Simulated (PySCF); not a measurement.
hydrogen selenide (H₂Se), SMILES [SeH2]. Atoms are numbered in the order given.

```xyz
3

Se     0.0000     0.0000     0.0566
H      0.0000    -1.0493    -0.9621
H      0.0000     1.0493    -0.9621
```
Charge 0, spin multiplicity 1.

Coordinates come from a ωB97X-D3(BJ)/def2-TZVPD optimisation.

Calculation: PBE0/def2-TZVPD (PySCF).

Mulliken values depend strongly on the basis, most of all with diffuse functions as here. ESP charges are fitted to the potential on shells at 1.4 to 2.0 van der Waals radii. Atomic charges (e):

```tsv
atom	ESP fit	Mulliken	IAO	meta-Löwdin
Se1	-0.23	-0.31	-0.13	-0.15
H2	0.11	0.15	0.07	0.07
H3	0.11	0.15	0.07	0.07
```
